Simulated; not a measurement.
A geometry optimisation was started from the structure below. OSi2, start arrangement: zigzag chain, atoms in the order Si-O-Si.

```xyz
3

Si    -0.2999     0.0000    -1.5654
O      0.5998     0.0000     0.0000
Si    -0.2999     0.0000     1.5654
```
Charge 0, spin multiplicity 1.

### Question
Does this structure survive relaxation with PBE/def2-TZVP, restricted, and what comes out?

### Answer
After 7 energy evaluations the energy has fallen by 39.1 kcal/mol and the atoms rearrange to a network that is planar, 3 bonds (1 O with 2 neighbours, 2 Si with 2 neighbours). Against the start: Newly counted as bonds: Si1–Si3 (3.13 → 2.35 Å). The end point (C2v): minimum.

Final geometry:
```xyz
3

Si    -0.4221     0.0000    -1.1728
O      0.8443     0.0000     0.0000
Si    -0.4221     0.0000     1.1728
```

The multiplicity was held at 1; other spin states were not compared, and one may lie lower. Bonds are judged by distance (1.2 times the sum of covalent radii, 1.32 for bridging hydrogen, 1.5 where pieces are held stiffly; atoms across a flat four-ring of two O, N, S or halogen bridges, and doubly bridged s-block atoms, are not joined).

The first relaxation and Hessian took about 21 core-seconds (a rough figure).
